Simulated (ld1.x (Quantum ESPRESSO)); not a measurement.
# Scattering properties, RRKJ potential for curium

| Quantity | Value |
| --- | --- |
| Element | curium |
| Generator | ld1.x (Quantum ESPRESSO) 7.5 |
| Type | norm-conserving RRKJ (Kleinman–Bylander form) |
| Functional | LDA (PZ) |
| Relativity | scalar-relativistic |
| Frozen core | [Xe] 4f14 5d10 |
| Valence charge | 18 |
| Reference configuration | 5f7 6s2 6p6 6d1 7s1.5 7p0 (charge +0.5) |
| Partial waves | 6p (bound): rc 2.75 bohr; 6d (bound): rc 4.05 bohr; 5f (bound): rc 1.05 bohr; 6s (bound): rc 2.30 bohr |
| Local potential | the s channel |
| Core correction | none |

Occupied shells without a wave of their own: 7s. They enter only through the test configuration that unscreens the potential.

The phase is arctan(r·u′/u) with u = r·R(r), unwrapped; energies in Ry, scanned from -6 to 5 Ry. A pole is an energy at which the radial function vanishes at the test radius. The pseudo phase is shifted by a multiple of π to meet the all-electron one at the reference energy, and phase errors are pseudo minus all-electron; the curves can meet again beyond the range given. Levels narrower than the energy grid can be missing from the lists of poles. n/a: not evaluated, since a narrow level or a reset projector energy made the automatic matching unsafe.

Task: For each channel, where are the poles, and over which energies does the pseudopotential scatter like the atom?

Result:

| channel | radius (bohr) | reference energy (Ry) | poles, all-electron | poles, pseudo | unbroken range about the reference energy with phases within 0.05 rad | phase error 1 Ry above the reference energy (rad) |
| --- | --- | --- | --- | --- | --- | --- |
| s | 4.39 | -4.36 | -0.13, 2.90 | -0.59, 1.68 | below -1.2 | -0.000 |
| p | 4.39 | -2.15 | 0.68, 4.07 | 0.51, 3.29 | n/a | n/a |
| d | 4.39 | -0.37 | -0.20, 2.05 | -0.22, 2.26 | not even at the reference energy | +0.097 |
| f | 4.39 | -0.74 | -0.72, 1.38, 4.17 | -0.75, 1.28, 3.95 | not even at the reference energy | -0.060 |

The potential misses its own reference levels by up to 3.1 eV, so it is not fit for use.

Phases in the p channel:

| E (Ry) | all-electron | pseudo |
| --- | --- | --- |
| -6.00 | 1.474 | 1.474 |
| -5.48 | 1.469 | 1.469 |
| -4.96 | 1.463 | 1.463 |
| -4.44 | 1.456 | 1.456 |
| -3.92 | 1.448 | 1.447 |
| -3.40 | 1.437 | 1.436 |
| -2.88 | 1.422 | 1.421 |
| -2.36 | 1.396 | 1.395 |
| -1.84 | -1.759 | -1.761 |
| -1.32 | -1.815 | -1.817 |
| -0.80 | -1.944 | -1.957 |
| -0.28 | -2.859 | -3.154 |
| 0.24 | -4.527 | -4.596 |
| 0.76 | -4.731 | -4.785 |
| 1.28 | -4.849 | -4.974 |
| 1.80 | -5.085 | -6.544 |
| 2.32 | -7.015 | -7.662 |
| 2.84 | -7.667 | -7.797 |
| 3.36 | -7.782 | -7.861 |
| 3.88 | -7.838 | -7.917 |
| 4.40 | -7.880 | -7.998 |
| 4.92 | -7.925 | -8.292 |

The run behind this needed 6.9 s (wall time) on one thread (processor not recorded).
